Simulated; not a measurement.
`CB(N)B(O)Cl` + H₂S → `CB(N)S` + `OBCl`  (cleavage of the B–B bond)

Gas-phase electronic energies from the program, PBE0-D4/def2-TZVP geometries. CCSD(T)/CBS is the MP2 limit (def2-TZVPP, def2-QZVPP) plus CCSD(T) − MP2 in def2-TZVPP, frozen cores. This one scheme is used for every species. DFT in def2-TZVPP. One conformer a species, not always the lowest.

```json
{"level": "LDA (SPW92)", "ΔE (kJ/mol)": "-78.3"}
{"level": "BLYP-D4", "ΔE (kJ/mol)": "-78.4"}
{"level": "PBE0-D4", "ΔE (kJ/mol)": "-81.6"}
{"level": "r2SCANh-D4", "ΔE (kJ/mol)": "-85.2"}
{"level": "B2PLYP", "ΔE (kJ/mol)": "-84.5"}
{"level": "PBE0", "ΔE (kJ/mol)": "-83.3"}
{"level": "CCSD/def2-SVP", "ΔE (kJ/mol)": "-82.0"}
{"level": "CCSD/def2-TZVPP", "ΔE (kJ/mol)": "-79.7"}
```

(1) What does CCSD(T)/CBS give? (Estimate.)

Largest T1 diagnostic among the species: 0.013.

## Answers

(1) The calculation gave: -80.3 kJ/mol. The listed levels differ from it by 2.0, 1.9, -1.3, -4.9, -4.2, -3.0, -1.7, 0.6 kJ/mol.

Leaving LDA and LC-ωPBE aside and taking each functional with its dispersion term where it has one, the values, not all of them listed here, spread over 8.2 kJ/mol, from PBE-QIDH to BLYP-D4. From BLYP to BHLYP (50 % exact exchange), in def2-TZVPP and without D4, ΔE moves by −5.0 kJ/mol.

CCSD(T)/CBS has its own doubt, a few kJ/mol and more with outer-core shells, so smaller differences from it don't rank the levels.

Wall-clock times of runs on species here (3 to 12 atoms): BLYP-D4/def2-TZVPP single point (4 runs), 0.2 to 2.7 s each on 2 to 4 threads; r2SCANh-D4/def2-TZVPP single point (4 runs), 0.4 to 6.5 s each on 2 to 4 threads; MP2/def2-QZVPP single point (2 runs), 21 to 31 s each on 2 to 4 threads; CCSD(T)/def2-QZVPP single point (2 runs), 8 s to 4.8 min each on 2 threads. The processor wasn't recorded. The program was a development build.
